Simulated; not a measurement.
Gas-phase reaction in SMILES: CCCCC=O → CCC[CH]C=O + H atom (the C-H bond at the site shown breaks; other sites are not compared here)
Geometries: B3LYP-D3(BJ)/def2-TZVP minima from the program, one conformer each, not searched for the lowest. Markedly spin-contaminated UHF reference, which strains HF, MP2 and, less, CCSD(T): CCC[CH]C=O.
Geometry of the first species:
```xyz
16

C     -2.8458    -0.2890    -0.3223
C     -1.4366    -0.6095    -0.8115
C     -0.3516     0.0296     0.0516
C      1.0540    -0.2890    -0.4349
C      2.1628     0.3166     0.3806
O      2.0079     1.0084     1.3534
H     -2.9965    -0.6454     0.6993
H     -3.6035    -0.7559    -0.9539
H     -3.0261     0.7885    -0.3252
H     -1.2934    -1.6951    -0.8296
H     -1.3227    -0.2713    -1.8469
H     -0.4568    -0.3033     1.0875
H     -0.4861     1.1142     0.0746
H      1.2333    -1.3722    -0.4619
H      1.2041     0.0410    -1.4716
H      3.1871     0.0795     0.0192
```
Charge 0, spin multiplicity 1.

Quantity: bond dissociation energy (electronic energy difference), in kcal/mol. Correlated levels leave the core frozen unless marked. Open shells are spin-unrestricted. No spin-orbit coupling. No relativistic terms. 

```csv
level,program,bond dissociation energy (kcal/mol)
revPBE/def2-TZVPD,unnamed code,88.4
r2SCAN/def2-TZVPD,unnamed code,90.0
PBE0-D4/def2-TZVP,unnamed code + dftd4,91.8
PBE0/def2-TZVP,unnamed code,91.6
CAM-B3LYP/def2-TZVPD,unnamed code,93.9
wB97X-V/def2-TZVPD,unnamed code,95.5
RI-MP2/cc-pVTZ,unnamed code,104.1
CCSD(T)/STO-3G,unnamed code,110.4
CCSD(T)/6-31G*,unnamed code,89.7
```
